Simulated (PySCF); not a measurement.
Computed with PBE-D3(BJ)/def2-TZVP // PBE0-D3(BJ)/def2-SVP (PySCF). Isolated molecules, 0 K electronic values unless said otherwise. One relaxed conformer stands for a flexible species; it need not be the lowest. Excitations are Tamm–Dancoff values on a coarser integration grid. The basis has no diffuse functions, so Rydberg states are missing or too high.

Reference species (SMILES): `C[N](C)[In]([N](C)C)[N](C)C` (neutral, multiplicity 1).

```
Property                   Value
----------------------  --------
HOMO                    -4.39 eV
S1 excitation (TDA)      2.94 eV
S1 oscillator strength     0.008
```

Changed species: `C[N](C)[In]([SH])[N](C)C` (1 of 3 N(CH3)2 replaced by SH; the reference has 0 of 3 N(CH3)2 replaced by SH).

### Question
Give the shifts of the HOMO, S1 excitation (TDA) and S1 oscillator strength.

### Answer
the HOMO falls by 0.19 eV, to -4.58 eV; the S1 excitation (TDA) decreases by 0.14 eV, to 2.80 eV; the S1 oscillator strength is nearly the same.
